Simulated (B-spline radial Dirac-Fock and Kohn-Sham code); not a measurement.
**Scattering functions of Bk¹⁸⁺**

System: the Bk¹⁸⁺ ion, configuration [Xe] 4f14 5d10 6s1.

Input file task.json (cfg lists n, l and occupation; rrms is the nuclear radius in fm):

```json
{"items": [{
  "Z": 97,
  "q": 18,
  "cfg": [[1, 0, 2], [2, 0, 2], [2, 1, 6], [3, 0, 2], [3, 1, 6], [3, 2, 10], [4, 0, 2], [4, 1, 6], [4, 2, 10], [4, 3, 14], [5, 0, 2], [5, 1, 6], [5, 2, 10], [6, 0, 1]],
  "A": 247,
  "rrms": 5.8153,
  "do": ["scatter"],
  "s": [0.0, 0.1, 0.12, 0.15, 0.18, 0.22, 0.27, 0.33, 0.4, 0.49, 0.61, 0.74, 0.91, 1.12, 1.37, 1.67, 2.05, 2.51, 3.08, 3.78, 4.63, 5.67, 6.95],
  "pz": [0, 0.1, 0.2, 0.3, 0.4, 0.5, 0.6, 0.8, 1.0, 1.2, 1.4, 1.6, 1.8, 2.0, 2.5, 3.0, 4.0, 5.0, 7.0, 10.0, 15.0, 20.0, 30.0, 40.0, 60.0, 100.0],
  "hv_scatter": [1000, 2000, 5000, 10000, 17479.3, 50000, 100000, 200000]
}]}
```

Run with: `python xray_run.py task.json out`

Level of theory: configuration-average Dirac-Fock orbitals; a radial finite-basis atomic code. f₀ is the Fourier transform of the spherical electron density, S the Waller-Hartree incoherent function, and s = sin θ/λ. The electron scattering factor follows from the Mott-Bethe formula f_e = 0.023934 Å⁻¹·(Z − f₀)/s².

```
s (Å⁻¹)      f₀       S  f_e (Å)
      0  79.000   0.000        –
    0.1  77.885   0.991   45.751
   0.12  77.405   1.402   32.569
   0.15  76.538   2.125   21.766
   0.18  75.509   2.951   15.876
   0.22  73.909   4.171   11.419
   0.27  71.604   5.811    8.338
   0.33  68.505   7.848    6.263
    0.4  64.620  10.223    4.844
   0.49  59.521  13.212    3.736
   0.61  53.072  17.073    2.825
   0.74  46.987  21.072    2.186
   0.91  40.589  25.947    1.630
   1.12  34.579  31.273    1.191
   1.37  29.026  36.406    0.867
   1.67  23.697  41.245    0.629
   2.05  18.758  46.349    0.446
   2.51  15.195  51.654    0.311
   3.08  12.759  57.032    0.213
   3.78  10.450  61.761    0.145
   4.63   7.963  65.557    0.099
   5.67   5.971  68.727    0.068
   6.95   4.811  71.412    0.046
```

f₀ starts at the number of electrons, 79, and has fallen to half at s ≈ 0.95 Å⁻¹. The sum of ⟨r²⟩ over the electrons is 15.37 bohr². For an ion f_e diverges as s goes to zero, because of the net charge.

Values without a named source are computed, but for edge energies of neutral atoms, which are taken from tables.
